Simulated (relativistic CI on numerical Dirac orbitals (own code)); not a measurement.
# Electric-dipole lines of Bk LXXV

Computed by Dirac-Coulomb-Breit CI, orbitals from a KLI potential per configuration, QED by a radiative potential, unscaled Slater integrals (own radial code, finite nucleus).

CI space (outside the closed core [Ne]): 3s2 3p6 3d5, 3s2 3p5 3d6, 3s2 3p4 3d7, 3s 3p6 3d6, 3p6 3d7, 3s 3p5 3d7, 3s2 3p6 3d4 4s, 3s2 3p6 3d4 4p, 3s2 3p4 3d6 4s, 3s2 3p6 3d4 4d, 3s2 3p5 3d5 4s, 3s2 3p4 3d6 4p, 3s2 3p6 3d4 4f, 3s2 3p5 3d5 4p, 3s 3p5 3d6 4s, 3s2 3p6 3d3 4s2, 3s 3p5 3d6 4p, 3s2 3p6 3d3 4s 4p, 3s 3p6 3d5 4s, 3s2 3p5 3d4 4s2. Levels of other configurations are missing.

```
λ vac (Å)                      Lower                       Upper   A (s⁻¹)  log gf  S velocity/length
   6.8789   3s2 3p6 3d5 4G_11/2 [12]   3s2 3p5 3d6 2G°_9/2 [279]  2.05e+13    0.16               0.87
   6.9213   3s2 3p6 3d5 2I_13/2 [15]  3s2 3p5 3d6 2H°_11/2 [276]  4.02e+13    0.54               0.87
   6.9526  3s2 3p5 3d6 2I°_13/2 [55]   3s2 3p4 3d7 4G_11/2 [349]  4.30e+13    0.57               0.89
   6.9562  3s2 3p5 3d6 4I°_15/2 [52]   3s2 3p4 3d7 4H_13/2 [345]  5.06e+13    0.71               0.90
   6.9586     3s2 3p6 3d5 6S_5/2 [2]   3s2 3p5 3d6 4D°_7/2 [238]  1.36e+13   -0.10               0.95
   6.9679    3s2 3p6 3d5 2H_11/2 [4]   3s2 3p5 3d6 2G°_9/2 [244]  3.56e+13    0.41               0.88
   6.9756   3s2 3p6 3d5 2H_11/2 [37]  3s2 3p5 3d6 2H°_11/2 [306]  3.69e+13    0.51               0.94
   6.9761   3s2 3p6 3d5 2H_11/2 [37]   3s2 3p5 3d6 2G°_9/2 [305]  3.37e+13    0.39               0.89
   7.0070     3s2 3p6 3d5 2G_9/2 [6]   3s2 3p5 3d6 2G°_9/2 [244]  1.56e+13    0.06               0.95
   7.0150     3s2 3p6 3d5 2F_7/2 [8]   3s2 3p5 3d6 2D°_5/2 [252]  3.16e+13    0.15               0.90
   7.0168     3s2 3p6 3d5 4G_7/2 [3]   3s2 3p5 3d6 4D°_7/2 [238]  1.58e+13   -0.03               0.94
   7.0568     3s2 3p6 3d5 2G_9/2 [6]   3s2 3p5 3d6 4D°_7/2 [238]  1.47e+13   -0.06               0.88
   7.0876   3s2 3p6 3d5 4G_11/2 [12]  3s2 3p5 3d6 2H°_11/2 [261]  1.14e+13    0.01               0.92
   7.0944   3s2 3p6 3d5 2I_13/2 [15]  3s2 3p5 3d6 2I°_13/2 [263]  1.96e+13    0.32               0.92
   7.4885  3s2 3p5 3d6 4G°_11/2 [28]     3s 3p6 3d6 4F_9/2 [286]  3.57e+13    0.48               0.94
   15.843     3s2 3p6 3d5 6S_5/2 [2]    3s2 3p5 3d6 4D°_3/2 [76]  3.63e+12   -0.26               0.82
   15.860    3s2 3p6 3d5 2H_11/2 [4]    3s2 3p5 3d6 2G°_9/2 [83]  3.94e+12    0.17               0.75
   15.860     3s2 3p6 3d5 4G_7/2 [3]    3s2 3p5 3d6 2D°_5/2 [82]  4.85e+12    0.04               0.78
   15.906     3s2 3p6 3d5 2G_9/2 [6]    3s2 3p5 3d6 2F°_7/2 [84]  5.54e+12    0.23               0.75
   15.913   3s2 3p6 3d5 4G_11/2 [12]   3s2 3p5 3d6 2H°_9/2 [121]  3.92e+12    0.17               0.76
   15.979   3s2 3p6 3d5 2I_13/2 [15]  3s2 3p5 3d6 2H°_11/2 [124]  5.42e+12    0.40               0.74
   15.993     3s2 3p6 3d5 2D_5/2 [1]    3s2 3p5 3d6 2P°_3/2 [40]  5.17e+12   -0.10               0.78
   15.994    3s2 3p6 3d5 4G_9/2 [14]   3s2 3p5 3d6 2F°_7/2 [120]  3.95e+12    0.08               0.79
   16.024     3s2 3p6 3d5 2D_5/2 [1]    3s2 3p5 3d6 2D°_5/2 [39]  5.97e+12    0.14               0.91
   16.260    3s2 3p6 3d5 2H_11/2 [4]   3s2 3p5 3d6 2H°_11/2 [74]  4.61e+12    0.34               0.87
   16.475     3s2 3p6 3d5 2G_9/2 [6]    3s2 3p5 3d6 2G°_9/2 [73]  2.42e+12   -0.01               0.93
   16.564     3s2 3p6 3d5 2F_7/2 [8]    3s2 3p5 3d6 2G°_7/2 [77]  2.65e+12   -0.06               0.81
   16.652     3s2 3p6 3d5 2D_5/2 [1]    3s2 3p5 3d6 4D°_7/2 [33]  1.76e+12   -0.23               0.92
   16.767   3s2 3p6 3d5 4G_11/2 [12]  3s2 3p5 3d6 4G°_11/2 [106]  2.38e+12    0.08               0.84
   16.799   3s2 3p6 3d5 2I_13/2 [15]  3s2 3p5 3d6 2I°_13/2 [109]  2.59e+12    0.19               0.84
```

Terms are leading LS components. Brackets give the number of a level in order of energy, since labels repeat. The list gives strong lines, with weight on those to low levels, among the lowest 400 of 9879 levels, so that lines to higher ones, which can be the strongest, are missing. Levels whose partners in the same complex of configurations lie outside the list can be far off, and so can their lines. Rates are taken at the computed energies, electric ones in the length gauge. A velocity-to-length ratio far from 1 marks an uncertain rate.

At this charge energies of transitions that change n are usually good to better than 1 %, and those within a shell (Δn = 0) to a few per cent.

LS names give the leading component of a level, which can be under half, so a name can repeat, a term be missing and a line seem to break the LS rules.

Time and hardware: the run behind this needed 26 s of wall time on one thread (processor not recorded).
